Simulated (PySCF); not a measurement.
**Level dependence for `InChI=1S/C4H3IO/c5-4-2-1-3-6-4/h1-3H`**

Cartesian coordinates in Å; atom numbers follow the order of the lines, from 1:
```xyz
9

I     3.1407   -0.3538   -0.3585
C     1.0997   -0.1559   -0.1273
C     0.3011    0.9484   -0.0479
C    -1.0280    0.4423    0.1039
C    -0.9197   -0.9155    0.1038
O     0.3736   -1.2837   -0.0349
H     0.6230    1.9855   -0.0927
H    -1.9448    1.0202    0.1997
H    -1.6387   -1.7258    0.1894
```

Two-component X2C with spin–orbit coupling, PySCF, PBE0-D3(BJ)/def2-SVP geometry. At PBE/pcSseg-1 (x2c-TZVPall-2c with free s on I), spin–orbit X2C: σ(I, atom 1), ppm = 4683; σ(C2), ppm = 94.3; Vzz(I, atom 1), au = 12.735.

**Question.** How do these values move with PBE0/pcJ-1 (dyall-v2z on I), spin–orbit X2C; PBE0/pcJ-2 (dyall-v3z on I), spin–orbit X2C; B3LYP/pcJ-1 (dyall-v2z on I), spin–orbit X2C; BHandHLYP/pcJ-1 (dyall-v2z on I), spin–orbit X2C; KT2/pcJ-1 (dyall-v2z on I), spin–orbit X2C; PBE/pcJ-1 (dyall-v2z on I), spin–orbit X2C?

**Answer.** 
| level | σ(I, atom 1), ppm | σ(C2), ppm | Vzz(I, atom 1), au | basis functions |
| --- | --- | --- | --- | --- |
| PBE0/pcJ-1 (dyall-v2z on I), spin–orbit X2C | 4845 | 97.9 | 13.157 | 286 |
| PBE0/pcJ-2 (dyall-v3z on I), spin–orbit X2C | 4849 | 92.8 | 12.858 | 500 |
| B3LYP/pcJ-1 (dyall-v2z on I), spin–orbit X2C | 4735 | 93.2 | 13.290 | 286 |
| BHandHLYP/pcJ-1 (dyall-v2z on I), spin–orbit X2C | 4896 | 99.2 | 13.646 | 286 |
| KT2/pcJ-1 (dyall-v2z on I), spin–orbit X2C | 4775 | 110.3 | 12.521 | 286 |
| PBE/pcJ-1 (dyall-v2z on I), spin–orbit X2C | 4706 | 94.5 | 12.813 | 286 |

σ(I, atom 1), ppm: from 4683 (PBE/pcSseg-1 (x2c-TZVPall-2c with free s on I), spin–orbit X2C) to 4896 (BHandHLYP/pcJ-1 (dyall-v2z on I), spin–orbit X2C). σ(C2), ppm: from 92.8 (PBE0/pcJ-2 (dyall-v3z on I), spin–orbit X2C) to 110.3 (KT2/pcJ-1 (dyall-v2z on I), spin–orbit X2C). Vzz(I, atom 1), au: from 12.521 (KT2/pcJ-1 (dyall-v2z on I), spin–orbit X2C) to 13.646 (BHandHLYP/pcJ-1 (dyall-v2z on I), spin–orbit X2C).

Run times: 7 timed runs behind this (inputs of 9 atoms) took 25 s to 9.1 min of wall time each (median 2.1 min), on 1 to 2 threads of various AMD EPYC and Arm Neoverse processors. Among them: KT2/pcJ-1 I:dyall-v2z NMR shielding, 53 s on one thread; PBE/pcJ-1 I:dyall-v2z NMR shielding, 71 s on one thread; PBE0/pcJ-1 I:dyall-v2z NMR shielding, 2.1 min on one thread; B3LYP/pcJ-1 I:dyall-v2z NMR shielding, 3.1 min on one thread; BHandHLYP/pcJ-1 I:dyall-v2z NMR shielding, 3.6 min on one thread; PBE0/pcJ-2 I:dyall-v3z NMR shielding, 9.1 min on 2 threads. This isn't a like-for-like benchmark. The hosts were shared with other jobs.
